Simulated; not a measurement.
Computed with an electronic-structure code on PBE0-D4/def2-TZVP structures; ΔE is electronic, products minus reactants. CCSD(T)/CBS is the MP2 limit (def2-TZVPP, def2-QZVPP) plus CCSD(T) − MP2 in def2-TZVPP, frozen cores. Functionals use def2-TZVPP. For Ga outer-core shells are correlated without core-valence functions, which leaves a few kJ/mol of doubt a bond. Scalar relativity is left out up to krypton. Each species was taken in one conformer, which may not be the lowest.

Reaction (redistribution): `[CH3][AlH][O][SiH2][GaH2]` + `[OH][GaH][F]` → `[CH3][AlH][O][SiH2]O` + `[F][GaH][GaH2]`

```
             level  ΔE (kJ/mol)  difference from CCSD(T)/CBS
           BLYP-D4        -86.3                          2.1
         r2SCAN-D4        -85.7                          2.7
          PBE-QIDH        -86.6                          1.8
            revPBE        -80.5                          7.9
              BLYP        -89.9                         -1.5
            r2SCAN        -86.3                          2.1
              PBE0        -86.7                          1.7
             BHLYP        -99.2                        -10.8
         CAM-B3LYP        -94.0                         -5.6
       HF/def2-SVP        -87.1                          1.3
  CCSD(T)/def2-SVP        -69.2                         19.2
    MP2/def2-TZVPP        -84.6                          3.8
SCS-MP2/def2-TZVPP        -85.9                          2.5
   CCSD/def2-TZVPP        -87.3                          1.1
     HF/def2-QZVPP       -101.5                        -13.1
     MP2/CBS(def2)        -88.6                         -0.2
       CCSD(T)/CBS        -88.4                            0
```

Largest T1 diagnostic among the species: 0.015.

The D4 term adds +3.0 kJ/mol with B3LYP and +1.8 kJ/mol with PBE0; it sums over pairs of atoms, weighted by their polarisabilities, and B3LYP, whose exchange is more repulsive, gets the larger term. From PBE to PBE0 (25 % exact exchange), in def2-TZVPP and without D4, ΔE moves by −4.7 kJ/mol. In def2-TZVPP, CCSD(T) changes the Hartree–Fock value by +16.6 kJ/mol (the triples alone add +2.9 kJ/mol) and MP2 changes it by +16.5 kJ/mol.

B3LYP here is the variant with VWN-RPA as its local correlation; programs differ in this.

CCSD(T)/CBS has its own doubt, a few kJ/mol and more with outer-core shells, so smaller differences from it don't rank the levels.

Wall-clock times of runs on species here (5 to 13 atoms): BLYP-D4/def2-TZVPP single point (4 runs), 1.2 to 2.4 s each on 2 to 4 threads, plus one NVIDIA H100 GPU for one of the runs; CCSD(T)/def2-SVP single point (4 runs), 1.9 to 5.5 s each on 2 to 4 threads, plus one NVIDIA H100 GPU for one of the runs; PBE0-D4/def2-TZVP relaxation (4 runs), 19 s to 2.5 min each on 2 to 4 threads, plus one NVIDIA H100 GPU for one of the runs; PBE0-D4/def2-TZVP vibrational analysis (4 runs), 46 s to 2.3 min each on 2 to 4 threads, plus one NVIDIA H100 GPU for one of the runs. They ran on various AMD EPYC and Arm Neoverse processors (where recorded). Some hosts and some GPUs were shared, and the program was a development build.
